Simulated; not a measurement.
Question: Charge is removed step by step from the 1s1/2 level of Be2+, starting from [He]. Level of theory: Dirac Kohn-Sham, PBE, spin-unpolarised, spherical densities, finite nucleus; Fermi nuclear charge, rms radius 2.519 fm (a radial shooting solver on a logarithmic mesh with Libxc functionals). At the starting occupation the eigenvalue is -132.28 eV. Estimate the energy to remove one whole electron from this level, the eigenvalue at the end, and how far E(n) bends from a straight line.

Answer: Delta-SCF 158.78 eV; final eigenvalue -185.92 eV; the deviation from the straight line is -6.718 eV at 0.5 electron removed, the largest on the grid computed. Slater's transition state (half an electron removed) gives 158.61 eV. Integrating minus the eigenvalue over the occupation (Janak's theorem) gives 158.78 eV. The mean slope of the eigenvalue, de/dn, is 53.6 eV per electron. Ionisation energy of Be2+ in the NIST Atomic Spectra Database: 153.90 eV (theoretical).

Beside tabulated values, note that spin-unpolarised runs miss the spin-polarisation part of the exchange energy of open shells.

Time and hardware: 9 timed runs behind this needed 0.01 s of wall time each, on one thread (processor not recorded).
